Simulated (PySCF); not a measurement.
Point groups of optimised structures. The calculation used PBE0/pcSseg-1 in PySCF (dipole) on a GFN2-xTB geometry, gas phase. The symmetry is that of the one conformer found, every atom within 0.08 Å of its image; none is proved a minimum here.

Point group, rotor type and polarity of `[Cl:1][c:2]1[cH:3][cH:4][c:5](-[n:6]2[n:7][cH:8][cH:9][n:10]2)[cH:11][cH:12]1` with C4–C5–N6–N7 180°?

C2v; near-prolate asymmetric top; symmetry number 2; 4 operations, which sort the 18 atoms into 11 sets; dipole 2.00 D, along a, the twofold axis; A, B, C = 3648, 380.4, 344.5 MHz.

What symmetry has `[CH3:1][CH:2]([CH3:3])[n:4]1[cH:5][cH:6][n:7][cH:8]1` with C1–C2–N4–C5 62°?

Cs; near-prolate asymmetric top; symmetry number 1; 2 operations, which sort the 18 atoms into 14 sets; dipole 4.37 D, in the ab plane, which is the mirror; A, B, C = 4476, 1431, 1414 MHz.

`[NH2:1][CH2:2][c:3]1[cH:4][cH:5][c:6]([F:7])[cH:8][cH:9]1` with H–N1–C2–C3 59° and -59°, N1–C2–C3–C4 88°: symmetry, top, dipole?

Cs; near-prolate asymmetric top; symmetry number 1; 2 operations, which sort the 17 atoms into 11 sets; dipole 0.46 D, in the ac plane, which is the mirror; heavy atoms equivalent by symmetry: C4/C9, C5/C8.

Point group, rotor type and polarity of `[F:1][C:2]([F:3])=[C:4]([F:5])[C@@H:6]1[CH2:7][CH2:8][C@H:9]([Cl:10])[CH2:11]1` with C2–C4–C6–C7 -123°, C4–C6–C7–C8 -119°, C6–C7–C8–C9 -27°, C7–C8–C9–Cl10 163°, C8–C9–C11–C6 -40°?

C1; near-prolate asymmetric top; symmetry number 1; this conformer is chiral (no improper operation); dipole 2.20 D; A, B, C = 2204, 405.4, 402.9 MHz.

Cost: 4 timed runs behind this (PBE0/pcSseg-1 NMR shielding; inputs of 17 to 19 atoms) took 39 s to 1.8 min of wall time each, on one thread of Arm Neoverse N1 (where recorded). Some hosts were shared with other jobs.
